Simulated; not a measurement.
Reactions of C$_{2}$H$_{6}$AlF (`C[CH](F)[AlH2]`).

Isolated molecules relaxed with PBE0-D4/def2-TZVP; ΔE leaves out vibrations. CCSD(T)/CBS adds triple-zeta CCSD(T) − MP2 to the extrapolated MP2 energy (def2 sets, frozen cores). This one scheme is used for every species. Double bonds are as drawn, so ΔE can hold a change between cis and trans. For Br, Ge outer-core shells are correlated without core-valence functions, which leaves a few kJ/mol of doubt a bond. Scalar relativity is left out up to krypton. One conformer a species, not always the lowest.

```tsv
reaction	MP2/CBS(def2) (kJ/mol)
`C[CH](F)[AlH2]` + `N/C=C/CBr` → `N/C=C/[CH2][AlH2]` + `CC(F)Br`	-52
`C[CH](F)[AlH2]` + `N=C[SiH3]` → `[AlH2]/[N]=C\[SiH3]` + `CCF`	-123
`C[CH](F)[AlH2]` + `C=C(F)S` → `C=C(F)SC` + `F[CH2][AlH2]`	-1
`C[CH](F)[AlH2]` + `CC` → `CC[CH](C)[AlH2]` + H–F	-66
`C[CH](F)[AlH2]` + `CNBBr` → `CN[BH][AlH2]` + `CC(F)Br`	135
`C[CH](F)[AlH2]` + CH₃NH₂ → `CNC(C)F` + `[AlH3]`	-19
`C[CH](F)[AlH2]` + `NCF` → `FC[NH][AlH2]` + `CCF`	-133
`C[CH](F)[AlH2]` + `N=C(N)O` → `N=C(O)[NH][AlH2]` + `CCF`	-150
`C[CH](F)[AlH2]` + `O[SiH2][GeH3]` → `CO[SiH2][GeH3]` + `F[CH2][AlH2]`	66
`C[CH](F)[AlH2]` + `[AlH2][CH](S)[GeH3]` → `[AlH2][CH]([AlH2])[GeH3]` + `CC(F)S`	-88
```

Problem. Give the CCSD(T)/CBS values in the same order. (Best estimate.)

Solution. The program gave: -46, -117, 2, -53, 127, -19, -129, -147, 61, -86 kJ/mol.

Largest T1 diagnostic: 0.015, for `[AlH2]/[N]=C\[SiH3]`.

Wall-clock times of runs on species here (2 to 16 atoms): PBE0-D4/def2-TZVP relaxation (27 runs), 0.76 s to 1.7 min each; PBE0-D4/def2-TZVP vibrational analysis (23 runs), 1.2 s to 4.3 min each. They ran on 2 to 4 threads of various AMD EPYC, Arm Neoverse and Intel Xeon processors (where recorded). Some hosts were shared with other jobs. The program was a development build.
